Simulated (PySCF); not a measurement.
Isomers of H4OSi2. Isolated molecules, 0 K electronic values unless said otherwise. One relaxed conformer stands for each flexible species; it need not be the lowest. Strings in code marks are SMILES.

The S1 excitation (TDA) from two functionals at the same geometries (B3LYP-D3(BJ)/def2-TZVP), both in PySCF: PBE-D3(BJ)/def2-TZVP and B3LYP-D3(BJ)/def2-TZVP. B3LYP has the VWN-RPA correlation part, as in Gaussian. Excitations are Tamm–Dancoff values on a coarser integration grid. The basis has no diffuse functions, so Rydberg states are missing or too high. In the relaxed geometry of the cyclic isomer the Si–Si bond is stretched far beyond a normal single bond, and B3LYP puts its lowest triplet only 0.36 eV above the singlet. It is a singlet with diradical character, run here as a closed shell, so its excitations are less certain.

```json
[
 {"species": "`[SiH](=[SiH2])O` (H–O–Si–Si torsion 31°)", "B3LYP-D3(BJ)/def2-TZVP (eV)": "3.99"},
 {"species": "`O=[SiH][SiH3]`", "B3LYP-D3(BJ)/def2-TZVP (eV)": "3.54"},
 {"species": "`O1[SiH2][SiH2]1`", "B3LYP-D3(BJ)/def2-TZVP (eV)": "4.22"}
]
```

Task: What does PBE-D3(BJ)/def2-TZVP give for each?

Result: 
- `[SiH](=[SiH2])O` (H–O–Si–Si torsion 31°): 3.87
- `O=[SiH][SiH3]`: 3.31
- `O1[SiH2][SiH2]1`: 4.07
Over these rows, drawn at random from the members with no instability flagged (it was tested for open shells, ions and some series alone), PBE minus B3LYP-D3(BJ): mean -0.17 eV, from -0.23 eV to -0.12 eV.
